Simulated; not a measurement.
Reactions of F₂GaHSe (`[F][Ga]([F])[SeH]`).

Program: an electronic-structure code. Geometries: PBE0-D4/def2-TZVP. ΔE: electronic, gas phase. CBS: MP2 limit from def2 TZ/QZ plus the TZ coupled-cluster correction, frozen cores. This one scheme is used for every species, atoms too. Functionals use def2-TZVPP. Open shells (•) are unrestricted, without spin–orbit coupling. Spin–orbit coupling would lower the free atoms: a little for F; clearly for Ga, Se. Bonds to Ga, Se are less sure, by a few kJ/mol each and by 10 to 20 or more in all where they break to atoms, as the def2 sets lack core-valence functions. Scalar relativity is left out up to krypton. Each species was taken in one conformer, which may not be the lowest.

```
                                                               reaction  r2SCAN-D4 (eV)  PBE-D4 (eV)  ωB97X-V (eV)  MP2/CBS(def2) (eV)  CCSD(T)/CBS(def2) (eV)
                 `[F][Ga]([F])[SeH]` + H₂S → `[F][Ga]([SH])[SeH]` + H–F           -0.10        -0.17         -0.04               -0.23                   -0.18
             `[F][Ga]([F])[SeH]` + `C=NC` → `C=NC[SeH]` + `[F][GaH][F]`            1.48         1.42          1.43                1.45                    1.46
                       `[F][Ga]([F])[SeH]` + H₂ → `[F][GaH][SeH]` + H–F            0.65         0.56          0.61                0.59                    0.54
                            `[F][Ga]([F])[SeH]` → 2 F• + Ga• + H• + Se•           16.21        16.35         16.13               16.99                   16.23
       `[F][Ga]([F])[SeH]` + `[SiH3]P` → `P[SiH2][SeH]` + `[F][GaH][F]`            0.33         0.30          0.32                0.28                    0.32
           `[F][Ga]([F])[SeH]` + `COC=N` → `N=COC[SeH]` + `[F][GaH][F]`            1.67         1.59          1.61                1.67                    1.64
              `[F][Ga]([F])[SeH]` + H₂Se → `[SeH][SeH]` + `[F][GaH][F]`            0.98         0.89          0.95                1.02                    1.01
`[F][Ga]([F])[SeH]` + `O[SiH]1CN1` → `O[Si]1([SeH])CN1` + `[F][GaH][F]`            0.35         0.32          0.35                0.34                    0.37
                         `[F][Ga]([F])[SeH]` → `[F][Ga][F]`• + `[SeH]`•            3.33         3.33          3.41                3.69                    3.58
                `[F][Ga]([F])[SeH]` + CH₄ → `[CH3][Ga]([F])[SeH]` + H–F            0.91         0.80          0.90                0.73                    0.75
```

Largest T1 diagnostic: 0.017, for `[F][Ga][F]`•.

Wall times of runs on species here (2 to 10 atoms): PBE-D4/def2-TZVPP single point (21 runs), 0.1 to 5.5 s each on 2 to 4 threads; r2SCAN-D4/def2-TZVPP single point (21 runs), 0.2 to 14 s each on 2 to 4 threads; CCSD(T)/def2-TZVPP single point (21 runs), 0.1 s to 4.5 min each on 2 to 4 threads, plus one NVIDIA H100 GPU for 4 of the runs; PBE0-D4/def2-TZVP vibrational analysis (19 runs), 0.15 s to 2.6 min each on 2 to 4 threads, plus one NVIDIA H100 GPU for 2 of the runs. They ran on various AMD EPYC and Arm Neoverse processors (where recorded). Some hosts and some GPUs were shared with other jobs. The program was a development build.
